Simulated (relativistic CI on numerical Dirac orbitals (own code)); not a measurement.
## One change at a time: Pu35+

Base calculation: Dirac-Coulomb-Breit CI, orbitals from a KLI potential per configuration, QED by a radiative potential, unscaled Slater integrals.

Configurations in the expansion (outside the closed core [Ar] 3d10): 4s²4p⁶4d¹⁰4f¹³, 4s²4p⁶4d¹⁰4f¹²5s, 4s²4p⁶4d⁹4f¹⁴, 4s²4p⁶4d¹⁰4f¹¹5s², 4s²4p⁶4d¹⁰4f¹²5p, 4s²4p⁶4d¹⁰4f¹¹5s5p, 4s²4p⁵4d¹⁰4f¹⁴, 4s²4p⁶4d¹⁰4f¹²5d, 4s²4p⁶4d¹⁰4f¹¹5p², 4s²4p⁶4d¹⁰4f¹¹5s5d, 4s²4p⁶4d⁹4f¹²5s², 4s4p⁶4d¹⁰4f¹⁴, 4s²4p⁶4d⁹4f¹³5p, 4s²4p⁶4d⁸4f¹⁴5s, 4s²4p⁶4d¹⁰4f¹²6s, 4s²4p⁶4d¹⁰4f¹²5g. Levels of other configurations are missing.

Variants: (1) valence Slater integrals scaled by 0.9; (2) QED terms removed; (3) Breit term removed. Shifts of the energy above 4s²4p⁶4d¹⁰4f¹³ ²F°7/2, in cm⁻¹, for the lowest level and the first level of each name with at least 55 % of one term (blank where a level changes its place among those of its configuration and J or its character, or is not in the variant):

| Level | Base | Δ(1) | Δ(2) | Δ(3) |
| --- | --- | --- | --- | --- |
| 4s²4p⁶4d¹⁰4f¹³ ²F°7/2 | 0 | 0 | 0 | 0 |
| 4s²4p⁶4d¹⁰4f¹³ ²F°5/2 | 106365 | -83 | -369 | +3394 |
| 4s²4p⁶4d¹⁰4f¹²5s ⁴H13/2 | 1584040 | +4114 | -9126 | -7454 |
| 4s²4p⁶4d¹⁰4f¹²5s ²H11/2 | 1597160 | +2852 | -9108 | -7699 |
| 4s²4p⁶4d¹⁰4f¹²5s ⁴F9/2 | 1599853 | +2482 | -9111 | -8954 |
| 4s²4p⁶4d¹⁰4f¹²5s ⁴H9/2 | 1691064 | +4020 | -9487 | -4835 |
| 4s²4p⁶4d¹⁰4f¹²5s ⁴H11/2 | 1691775 | +3693 | -9477 | -4572 |
| 4s²4p⁶4d¹⁰4f¹²5s ⁴F7/2 | 1703987 | +2878 | -9491 | -5529 |
| 4s²4p⁶4d¹⁰4f¹²5s ⁴F5/2 | 1712970 | +1928 | -9478 | -6094 |
| 4s²4p⁶4d¹⁰4f¹²5s ²F7/2 | 1715223 |  | -9474 | -5517 |
| 4s²4p⁶4d¹⁰4f¹²5s ⁴P5/2 | 1752548 | -1714 | -9485 | -6134 |
| 4s²4p⁶4d¹⁰4f¹²5s ²I13/2 | 1767549 | -4195 | -9470 | -3289 |
| 4s²4p⁶4d¹⁰4f¹²5s ²I11/2 | 1768162 | -4110 | -9469 | -3585 |
| 4s²4p⁶4d¹⁰4f¹²5s ⁴P3/2 | 1780414 | -4329 | -9483 | -7530 |

At this charge energies of transitions that change n are usually good to better than 1 %, and those within a shell (Δn = 0) to a few per cent. Terms inside the open d or f shell come out too wide with unscaled integrals, by 10 to 20 % near the neutral atom and by less at high charge.

Ionisation energy from one configuration of each of the two ions, the ground ones as tabulated or assumed: base 1497.62 eV; valence Slater integrals scaled by 0.9 1498 eV; Breit term removed 1497.96 eV. The NIST ASD value (theoretical) is 1420 ± 70 eV. The gap of more than 2 % comes from missing correlation, or from a tabulated value that is itself an estimate.

LS names give the leading component of a level, which can be under half, so a name can repeat, a term be missing and a line seem to break the LS rules.

Run times: 4 timed runs behind this took 2.5 to 3 s of wall time each, on one thread (processor not recorded).
